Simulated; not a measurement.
Kinetic energies: the exact non-interacting value of the Kohn-Sham orbitals and orbital-free approximations, as 100 (|E| - |E exact|)/|E exact|, negative where the magnitude is too small. Species: No2+ [Rn] 5f14; Pb4+ [Xe] 4f14 5d10; Hg [Hg]; Xe [Xe]; Tb4+ [Xe] 4f7. Method: non-relativistic Kohn-Sham, exchange-only LDA, spin-polarised, spherical densities, point nucleus; computed with a radial shooting solver on a logarithmic mesh with Libxc functionals. Every spin shell is full or empty, so the densities are truly spherical. Functionals are evaluated on that one density, not self-consistently.

functional          No2+     Pb4+       Hg       Xe     Tb4+
exact (hartree)  32771.7  19507.4  18395.9  7223.66  11213.6
Thomas-Fermi       -4.26    -4.58    -4.62    -5.19    -4.97
von Weizsacker    -67.41   -64.90   -64.62   -59.52   -61.91
TF + vW           +28.34   +30.52   +30.76   +35.29   +33.12
TF + vW/9          -0.64    -0.68    -0.69    -0.69    -0.74
TF + vW/5          +2.26    +2.44    +2.45    +2.91    +2.65
APBEK              +0.05    +0.05    +0.04    +0.10    +0.02
revAPBEK           +0.17    +0.18    +0.17    +0.27    +0.18
Perdew 92          -0.63    -0.67    -0.68    -0.68    -0.73
Thakkar            -0.84    -0.79    -0.79    -0.62    -0.74
Pearson            -0.76    -0.83    -0.84    -0.91    -0.92
LKT               +14.52   +15.76   +15.89   +18.58   +17.26
PG1               +11.29   +12.28   +12.38   +14.57   +13.49
DePristo-Kress     -0.20    -0.20    -0.21    -0.12    -0.21
Ernzerhof          -0.45    -0.47    -0.48    -0.43    -0.50

Timing: 5 timed runs behind this needed 0.23 to 0.32 s of wall time each (median 0.25 s), on one thread (processor not recorded).
